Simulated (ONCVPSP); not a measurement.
tellurium: ONCV pseudisation with PBE, scalar-relativistic reference atom.

Te, optimised norm-conserving Vanderbilt (ONCV), made with ONCVPSP 4.0.1 (PBE, scalar-relativistic). Core [Kr] 4d10, reference 5s2 5p2 (charge +2). Waves: 5s: rc 1.45 bohr, ncon 5, nbas 9, qcut 3.9 1/bohr, 3 projectors, debl 2.2 Ha; 5p: rc 1.55 bohr, ncon 4, nbas 9, qcut 4.8 1/bohr, 1 projector; d scattering state at 0.16 Ha: rc 1.65 bohr, ncon 4, nbas 7, qcut 6.7 1/bohr, 1 projector. Local part: polynomial inside 1.05 bohr (lpopt 5, dvloc0 0 Ha). Core correction: Teter function, fcfact 2.25, rcfact 1.35.

(1) Does this generation succeed?

## Answers

(1) No. ONCVPSP 4.0.1 stopped with "optimize: ERROR ps0norm > uunorm, code will stop": the continuity conditions at rc already need more norm inside rc than the all-electron wave has, so norm conservation cannot be met. It happened in the s channel.

The ONCVPSP run behind this lasted 0.39 s of wall time on one thread (processor not recorded).
